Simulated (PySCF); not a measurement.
CHO, charge +1, singlet, geometry from GFN2-xTB (a state made from the parent by changing its charge). Base run: CCSD/aug-cc-pVDZ in PySCF.

Here is a job for PySCF.
```python
from pyscf import gto, scf, cc

mol = gto.M(
    atom='''
C    -0.00000000   -0.00000000   -0.50846059
O     0.00000000    0.00000000    0.58213056
H    -0.00000000   -0.00000000   -1.60628100
''',
    basis='aug-cc-pvdz',
    charge=1,
    verbose=5,
)

mf = scf.RHF(mol)
mf.kernel()

mycc = cc.CCSD(mf)
mycc.kernel()
print('E(CCSD) = %.10f' % mycc.e_tot)
```

Each row names what was changed in the base input (with any setting that the change needs).

```json
[
 {"change": "base", "ΔE vs base (mEh)": "0.000", "MP2 correlation (Eh)": "-0.30960", "CC correlation without the perturbative part (Eh)": "-0.31469", "basis functions": "55"},
 {"change": "cart = on", "ΔE vs base (mEh)": "-13.037", "MP2 correlation (Eh)": "-0.32205", "CC correlation without the perturbative part (Eh)": "-0.32645", "basis functions": "59"},
 {"change": "cc.conv_tol = 1e-5", "ΔE vs base (mEh)": "0.000", "MP2 correlation (Eh)": "-0.30960", "CC correlation without the perturbative part (Eh)": "-0.31469", "basis functions": "55"},
 {"change": "method = mp2", "ΔE vs base (mEh)": "5.093", "MP2 correlation (Eh)": "-0.30960", "CC correlation without the perturbative part (Eh)": "-", "basis functions": "55"},
 {"change": "density fitting = JK and correlation", "ΔE vs base (mEh)": "-0.005", "MP2 correlation (Eh)": "-0.30963", "CC correlation without the perturbative part (Eh)": "-0.31479", "basis functions": "55"},
 {"change": "method = ccsd(t)", "ΔE vs base (mEh)": "-11.860", "MP2 correlation (Eh)": "-0.30960", "CC correlation without the perturbative part (Eh)": "-0.31469", "basis functions": "55"},
 {"change": "frozen = 2", "ΔE vs base (mEh)": "4.865", "MP2 correlation (Eh)": "-0.30432", "CC correlation without the perturbative part (Eh)": "-0.30983", "basis functions": "55"},
 {"change": "method = cisd", "ΔE vs base (mEh)": "20.264", "MP2 correlation (Eh)": "-", "CC correlation without the perturbative part (Eh)": "-", "basis functions": "55"},
 {"change": "cc.direct = True", "ΔE vs base (mEh)": "0.000", "MP2 correlation (Eh)": "-0.30960", "CC correlation without the perturbative part (Eh)": "-0.31469", "basis functions": "55"},
 {"change": "cc.diis_space = 3", "ΔE vs base (mEh)": "0.000", "MP2 correlation (Eh)": "-0.30960", "CC correlation without the perturbative part (Eh)": "-0.31469", "basis functions": "55"}
]
```
